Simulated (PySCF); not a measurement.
**Correlation energy of Rn⁺ (radon, charge +1)**

[Xe] 4f14 5d10 6s2 6p5, 2P determinant. Calculation: PySCF 2.14, in x2c-TZVPPall with one added diffuse shell each of s, p, d, f type (12s8p7d4f, 99 functions); scalar relativity by spin-free X2C-1e. Frozen: [Kr] 4d10 4f14; 25 electrons correlated.

```
  level  correlation energy (mhartree)
   CCSD                        -572.28
    (T)                         -10.23
CCSD(T)                        -582.51
```

Diagnostics: T1 = 0.0043, D1 = 0.0234, largest double amplitude 0.026.

Task: Is a single reference adequate?

Result: Yes, within this model without spin-orbit coupling: T1 lies below 0.03 and no double amplitude reaches 0.07.

This basis was not built for core-valence correlation, so the inner-shell part is incomplete.
